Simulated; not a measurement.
Basis sets compared for cis-Co(H2O)2(tfac)2 (C₁₀H₁₂CoF₆O₆). The state is a quartet with charge 0. Geometry PBE-D4/def2-SVP. The program on 4 threads of AMD EPYC 7R13 on a shared host and a share (37 GiB) of an NVIDIA H100 80GB HBM3; times are rough, and most runs start from earlier orbitals.

```xyz
35

C    -1.166   -0.114   -1.601
C    -1.867    1.019   -2.313
C    -1.947   -1.202   -1.113
C    -1.421   -2.292   -0.409
C    -2.355   -3.448   -0.011
C     2.124    1.778    0.426
C     3.121    2.846    0.041
C     0.922    2.148    1.090
C    -0.051    1.236    1.529
C    -1.357    1.793    2.127
Co    1.085   -0.939    0.046
F    -2.018   -4.573   -0.681
F    -3.657   -3.191   -0.267
F    -2.237   -3.708    1.310
F    -2.359    1.637    1.220
F    -1.288    3.109    2.430
F    -1.708    1.127    3.241
O     2.584   -1.542   -1.437
O     1.808   -2.278    1.627
O     0.097   -0.001   -1.451
O    -0.208   -2.481   -0.052
O     2.429    0.576    0.116
O    -0.038   -0.037    1.454
H     3.108   -0.743   -1.194
H     2.104   -1.249   -2.238
H     1.117   -2.935    1.375
H     1.398   -1.828    2.394
H    -1.172    1.512   -3.018
H    -2.161    1.768   -1.546
H    -2.785    0.694   -2.838
H    -3.024   -1.200   -1.320
H     3.228    2.863   -1.064
H     4.118    2.587    0.452
H     2.830    3.853    0.390
H     0.745    3.213    1.284
```

Single mean-field runs in def2-TZVP are fitted with def2-universal-jkfit.

Binding counts from free atoms (C triplet, Co quartet, F doublet, O triplet, H doublet) in the same basis, without a counterpoise term.

```json
{"level": "PBE-D4/def2-SVP", "functions": "399", "energy (Eh)": "-2818.6691", "HOMO (eV)": "-4.26", "LUMO (eV)": "-3.52", "binding per atom (eV)": "4.81", "wall time": "7 s"}
{"level": "PBE0-D4/def2-SVP", "functions": "399", "energy (Eh)": "-2818.6906", "HOMO (eV)": "-6.83", "LUMO (eV)": "-1.97", "binding per atom (eV)": "4.62", "wall time": "7 s"}
```

Q: Estimate the rows for PBE-D4/def2-TZVP (with forces), PBE0-D4/def2-TZVP.

A: 
| level | functions | energy (Eh) | HOMO (eV) | LUMO (eV) | binding per atom (eV) | wall time |
| --- | --- | --- | --- | --- | --- | --- |
| PBE-D4/def2-TZVP (with forces) | 799 | -2820.5318 | -4.60 | -3.90 | 4.68 | 10 s |
| PBE0-D4/def2-TZVP | 799 | -2820.5376 | -7.00 | -2.14 | 4.52 | 26 s |
